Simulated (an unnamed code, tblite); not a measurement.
Forces on (OMe)2Zr(OSiH2)2O (C2H10O5Si2Zr) at its PBE-D4/def2-SVP geometry. Charge 0, multiplicity 1.

In the def2 sets Zr takes a core potential; there is no spin–orbit coupling. The xTB rows come from tblite.

GFN2-xTB (tblite), largest force 1.51 eV/Å:

```xyz
20
positions Å, forces eV/Å
Zr    0.034   -0.034    0.392   -0.035    0.037   -0.430
O     0.071    1.506    1.563   -0.028   -0.575   -0.586
C     0.097    2.619    2.404   -0.003    0.295    0.200
O     0.179   -1.720    1.332   -0.067    0.642   -0.504
C     0.280   -2.927    2.023    0.019   -0.306    0.154
O     1.406    0.115   -1.029   -0.275    0.082   -1.198
Si    1.337    0.239   -2.697   -0.511   -0.122    1.411
O    -0.271    0.226   -3.180    0.064   -0.055    0.744
Si   -1.774    0.122   -2.440    0.744   -0.081    1.308
O    -1.559   -0.002   -0.784    0.068    0.102   -1.225
H     0.679    3.452    1.946   -0.176   -0.312    0.103
H     0.567    2.373    3.384   -0.137   -0.003   -0.340
H    -0.932    2.994    2.604    0.311   -0.175   -0.104
H    -0.653   -3.527    1.920    0.262    0.241   -0.002
H     1.122   -3.542    1.632   -0.244    0.243    0.083
H     0.457   -2.758    3.110   -0.055    0.038   -0.347
H     1.956    1.533   -3.138   -0.376   -0.369    0.190
H     2.034   -0.931   -3.326   -0.399    0.313    0.243
H    -2.477   -1.099   -2.956    0.409    0.343    0.178
H    -2.551    1.365   -2.761    0.429   -0.340    0.122
```

r2SCAN-D4/def2-TZVP (unnamed code), largest force 1.02 eV/Å:

```
Zr -0.010 0.007 -0.105
O -0.004 -0.114 -0.080
C 0.013 0.588 0.439
O -0.011 0.120 -0.059
C 0.051 -0.624 0.350
O -0.128 0.073 -1.014
Si -0.720 -0.071 0.664
O 0.061 -0.052 0.704
Si 0.824 -0.020 0.537
O -0.047 0.081 -1.020
H -0.283 -0.469 0.181
H -0.231 0.058 -0.523
H 0.501 -0.247 -0.145
H 0.431 0.355 0.011
H -0.398 0.360 0.148
H -0.089 -0.010 -0.554
H -0.165 -0.301 0.109
H -0.184 0.269 0.154
H 0.185 0.284 0.124
H 0.203 -0.288 0.078
```

PBE0-D4/def2-TZVP (unnamed code), largest force 1.08 eV/Å:

```
Zr -0.008 0.007 -0.096
O -0.003 -0.093 -0.056
C 0.007 0.359 0.264
O -0.009 0.097 -0.034
C 0.030 -0.375 0.205
O -0.281 0.063 -0.944
Si -0.787 -0.078 0.731
O 0.065 -0.056 0.756
Si 0.901 -0.022 0.592
O 0.117 0.084 -0.975
H -0.297 -0.487 0.194
H -0.243 0.066 -0.547
H 0.527 -0.253 -0.148
H 0.455 0.367 0.016
H -0.418 0.372 0.160
H -0.094 -0.017 -0.581
H -0.163 -0.289 0.109
H -0.182 0.258 0.152
H 0.183 0.272 0.122
H 0.200 -0.276 0.079
```

Wall times with 20 atoms in the input: r2SCAN-D4/def2-TZVP single point in the unnamed code, 3.4 s on one NVIDIA H100 GPU, with 2 threads; PBE0-D4/def2-TZVP single point in the unnamed code, 3.7 s on one NVIDIA H100 GPU, with 2 threads. They ran on 2 threads of AMD EPYC 7R13, plus one NVIDIA H100 GPU. The times give a sense of scale, and aren't a controlled comparison. The hosts and some GPUs were shared with other jobs. The unnamed code was a development build.
